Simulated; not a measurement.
Consider the hydrogenolysis of a C–N bond: `NC(=O)[SiH2]Cl` + H₂ → `O=C[SiH2]Cl` + NH₃.

Calculated with an electronic-structure code (gas phase, PBE0-D4/def2-TZVP geometries, no zero-point term in ΔE). CBS: MP2 limit from def2 TZ/QZ plus the TZ coupled-cluster correction, frozen cores. This one scheme is used for every species. Functionals use def2-TZVPP. Each species was taken in one conformer, which may not be the lowest.

`NC(=O)[SiH2]Cl`:

```xyz
9

N     0.688    0.618    1.257
C     0.712    0.377   -0.067
O     1.611    0.726   -0.812
Si   -0.716   -0.566   -0.910
Cl   -2.171   -1.097    0.460
H     1.452    1.118    1.686
H    -0.081    0.306    1.825
H    -1.326    0.317   -1.925
H    -0.170   -1.799   -1.515
```

H₂:

Z-matrix (Å, degrees):
```
H
H 1 0.746
```

`O=C[SiH2]Cl`:

```xyz
7

O     1.142   -1.512   -0.853
C     0.099   -1.082   -0.433
Si    0.044    0.712    0.259
Cl   -1.867    1.137    0.877
H    -0.819   -1.713   -0.445
H     0.966    0.807    1.413
H     0.434    1.651   -0.817
```

NH₃:

```xyz
4

N     0.231    0.118    0.109
H    -0.508    0.796   -0.028
H     0.416   -0.307   -0.791
H    -0.140   -0.608    0.710
```

```json
{"level": "r2SCAN-D4", "ΔE (kcal/mol)": "12.4", "difference from CCSD(T)/CBS": "5.3"}
{"level": "PBE0-D4", "ΔE (kcal/mol)": "10.8", "difference from CCSD(T)/CBS": "3.7"}
{"level": "ωB97M-V", "ΔE (kcal/mol)": "9.0", "difference from CCSD(T)/CBS": "1.9"}
{"level": "HF/def2-TZVPP", "ΔE (kcal/mol)": "3.4", "difference from CCSD(T)/CBS": "-3.7"}
{"level": "MP2/def2-TZVPP", "ΔE (kcal/mol)": "9.0", "difference from CCSD(T)/CBS": "1.9"}
{"level": "CCSD/def2-TZVPP", "ΔE (kcal/mol)": "5.3", "difference from CCSD(T)/CBS": "-1.8"}
{"level": "SCS-MP2/def2-QZVPP", "ΔE (kcal/mol)": "6.8", "difference from CCSD(T)/CBS": "-0.3"}
{"level": "HF/CBS(def2)", "ΔE (kcal/mol)": "3.1", "difference from CCSD(T)/CBS": "-4.0"}
{"level": "MP2/CBS(def2)", "ΔE (kcal/mol)": "9.2", "difference from CCSD(T)/CBS": "2.1"}
{"level": "CCSD/CBS(def2)", "ΔE (kcal/mol)": "5.6", "difference from CCSD(T)/CBS": "-1.5"}
{"level": "CCSD(T)/CBS", "ΔE (kcal/mol)": "7.1", "difference from CCSD(T)/CBS": "0"}
```

Largest T1 diagnostic among the species: 0.015.

The D4 term adds +2.1 kcal/mol with B3LYP and +1.2 kcal/mol with PBE0; it sums over pairs of atoms, weighted by their polarisabilities, and B3LYP, whose exchange is more repulsive, gets the larger term. From PBE to PBE0 (25 % exact exchange), in def2-TZVPP and without D4, ΔE moves by −1.4 kcal/mol. In def2-TZVPP, CCSD(T) changes the Hartree–Fock value by +3.4 kcal/mol (the triples alone add +1.5 kcal/mol) and MP2 changes it by +5.6 kcal/mol.

B3LYP here is the variant with VWN-RPA as its local correlation; programs differ in this.

CCSD(T)/CBS has its own doubt, a few kJ/mol and more with outer-core shells, so smaller differences from it don't rank the levels.

Wall times of runs on species here (2 to 9 atoms): B97M-V/def2-TZVPP single point (3 runs), 0.15 to 8 s each on 2 threads; r2SCAN-D4/def2-TZVPP single point (4 runs), 0.2 to 5.5 s each on 2 to 4 threads; CCSD(T)/def2-QZVPP single point (2 runs), 0.15 to 10 s each on 2 threads; PBE0-D4/def2-TZVP vibrational analysis (3 runs), 0.15 to 84 s each on 2 threads; PBE0-D4/def2-TZVP relaxation (4 runs), 0.15 to 30 s each on 2 to 4 threads; CCSD(T)/def2-TZVPP single point (4 runs), 0.1 s to 2.1 min each on 2 to 4 threads. They ran on various AMD EPYC and Arm Neoverse processors (where recorded). Some hosts were shared, so the times are rough. The program was a development build.
